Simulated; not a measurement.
Reactions of C₃H₇ClSi, SMILES `CC=C[SiH2]Cl`.

Calculated with an electronic-structure code (gas phase, PBE0-D4/def2-TZVP geometries, no zero-point term in ΔE). CCSD(T)/CBS adds triple-zeta CCSD(T) − MP2 to the extrapolated MP2 energy (def2 sets, frozen cores). This one scheme is used for every species. Double bonds are as drawn, so ΔE can hold a change between cis and trans. Functionals use def2-TZVPP. For Ga outer-core shells are correlated without core-valence functions, which leaves a few kJ/mol of doubt a bond. Scalar relativity is left out up to krypton. Each species was taken in one conformer, which may not be the lowest.

```json
{"reaction": "`C/C=C\\[SiH2]Cl` → `C=CC` + `[SiH]Cl`", "CCSD(T)/CBS(def2) (eV)": "2.07"}
{"reaction": "`C/C=C\\[SiH2]Cl` + SiH₄ → `C/C=C/[SiH2][SiH3]` + HCl", "CCSD(T)/CBS(def2) (eV)": "0.98"}
{"reaction": "`C/C=C\\[SiH2]Cl` + `[GaH3]` → `C/C=[CH]\\[GaH2]` + `[SiH3]Cl`", "CCSD(T)/CBS(def2) (eV)": "0.00"}
{"reaction": "`C/C=C\\[SiH2]Cl` + `O[SiH](F)S` → `O[SiH](F)S[SiH2]Cl` + `C=CC`", "CCSD(T)/CBS(def2) (eV)": "?"}
{"reaction": "`C/C=C\\[SiH2]Cl` + `[AlH2][SH]` → `C/C=C\\[S][AlH2]` + `[SiH3]Cl`", "CCSD(T)/CBS(def2) (eV)": "?"}
{"reaction": "`C/C=C\\[SiH2]Cl` + NH₃ → `C/C=C/[SiH2]N` + HCl", "CCSD(T)/CBS(def2) (eV)": "0.48"}
{"reaction": "`C/C=C\\[SiH2]Cl` + NH₃ → `N/C=C/[SiH2]Cl` + CH₄", "CCSD(T)/CBS(def2) (eV)": "-0.11"}
{"reaction": "`C/C=C\\[SiH2]Cl` → `C[Si]1(Cl)CC1`", "CCSD(T)/CBS(def2) (eV)": "?"}
{"reaction": "`C/C=C\\[SiH2]Cl` → `[SiH3]/C=C\\CCl`", "CCSD(T)/CBS(def2) (eV)": "1.71"}
{"reaction": "`C/C=C\\[SiH2]Cl` + `N[SiH](O)O` → `O[SiH](O)N[SiH2]Cl` + `C=CC`", "CCSD(T)/CBS(def2) (eV)": "-0.72"}
```

Fill in the missing values. (Estimate.)

The program gave: `C/C=C\[SiH2]Cl` + `O[SiH](F)S` → `O[SiH](F)S[SiH2]Cl` + `C=CC`: -0.66 eV; `C/C=C\[SiH2]Cl` + `[AlH2][SH]` → `C/C=C\[S][AlH2]` + `[SiH3]Cl`: +0.54 eV; `C/C=C\[SiH2]Cl` → `C[Si]1(Cl)CC1`: +0.01 eV.

Largest T1 diagnostic: 0.013, for `[SiH]Cl`.

Wall-clock times of runs on species here (2 to 15 atoms): PBE0-D4/def2-TZVPP single point (21 runs), 0.2 to 5 s each on 2 to 4 threads, plus one NVIDIA H100 GPU for 2 of the runs; PBE0-D4/def2-TZVP vibrational analysis (15 runs), 1.5 s to 3.6 min each on 2 to 4 threads. They ran on various AMD EPYC, Arm Neoverse and Intel Xeon processors (where recorded). Some hosts and some GPUs were shared, and the program was a development build.
